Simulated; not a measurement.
`CO[CH2][ZnH]` + `CCC(=O)S` → `CC[C](=O)[ZnH]` + `COCS`  (formal exchange of groups at a Zn–C bond)

Gas-phase electronic energies from the program, PBE0-D4/def2-TZVP geometries. CBS: MP2 limit from def2 TZ/QZ plus the TZ coupled-cluster correction, frozen cores. This one scheme is used for every species. Functionals use def2-TZVPP. B3LYP here is the variant with VWN-RPA as its local correlation; programs differ in this. Scalar relativity is left out up to krypton. Each species was taken in one conformer, which may not be the lowest.

(1) Is it downhill or uphill in electronic energy at CCSD(T)/CBS, and by how much? (Estimate.)

(2) What do these levels give: B3LYP-D4, ωB97M-V, r2SCAN, PBE0, MP2/def2-TZVPP, SCS-MP2/def2-TZVPP, CCSD/def2-TZVPP, CCSD(T)/def2-TZVPP, HF/def2-QZVPP, SCS-MP2/def2-QZVPP, HF/CBS(def2), CCSD/CBS(def2)? (An estimate is asked.)

Largest T1 diagnostic among the species: 0.016.

Answers

(1) Computed: Uphill: ΔE = +0.32 eV.

(2) Computed: B3LYP-D4 0.33, ωB97M-V 0.33, r2SCAN 0.40, PBE0 0.36, MP2/def2-TZVPP 0.40, SCS-MP2/def2-TZVPP 0.36, CCSD/def2-TZVPP 0.32, CCSD(T)/def2-TZVPP 0.33, HF/def2-QZVPP 0.27, SCS-MP2/def2-QZVPP 0.35, HF/CBS(def2) 0.27, CCSD/CBS(def2) 0.31 eV.

In def2-TZVPP, CCSD(T) changes the Hartree–Fock value by +0.06 eV (the triples alone add +0.01 eV) and MP2 by +0.13 eV.

Wall times of runs on species here (10 to 11 atoms): PBE0-D4/def2-TZVPP single point (4 runs), 2.4 to 3.4 s each on 2 to 4 threads, plus one NVIDIA H100 GPU for one of the runs; PBE0-D4/def2-TZVP vibrational analysis, 98 s on 4 threads. They ran on AMD EPYC 7R13 or Arm Neoverse V2. The hosts and some GPUs were shared with other jobs. The program was a development build.
